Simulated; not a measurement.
Species: Ts I. Configuration: [Rn] 5f14 6d10 7s2 7p5 (a chosen configuration; the ground configuration is not known). All-electron calculation, Dirac Kohn-Sham, SOGGA, spin-unpolarised, spherical densities, finite nucleus; open shells fill j = l - 1/2 first; Fermi nuclear charge, rms radius 6.13 fm (estimated from 0.836 A^(1/3) + 0.57 fm). Program: a radial shooting solver on a logarithmic mesh with Libxc functionals.

Radial electron density D(r) = 4 pi r^2 rho(r):

```
   r/bohr * D(r) (the largest magnitude, 245, reaches the edge; | marks zero)
 0.001317 |                           *
 0.001814 |                                   *
 0.002518 |                                          *
 0.003468 |                                               *
 0.004776 |                                                  *
 0.006577 |                                                *
 0.009057 |                                           *
  0.01247 |                                        *
  0.01718 |                                            *
  0.02365 |                                                   *
  0.03257 |                                                   *
  0.04486 |                                             *
  0.06178 |                                               *
  0.08576 |                                                      *
   0.1181 |                                           *
   0.1626 |                                        *
    0.224 |                                        *
   0.3084 |                      *
   0.4248 |                  *
    0.585 |               *
   0.8056 |        *
    1.109 |    *
    1.528 |  *
    2.121 |*
    2.921 *
    4.022 *
    5.539 *
    7.628 *
     10.5 *
```

D(r) has 5 maxima, at r = 0.00485, 0.0282, 0.0831, 0.195, 0.449 bohr, and minima at 0.0126, 0.0498, 0.143, 0.383 bohr, inside which lie 2.34, 10.40, 30.26, 63.86 electrons.

The calculation behind this took 0.13 s of wall time on one thread (processor not recorded).
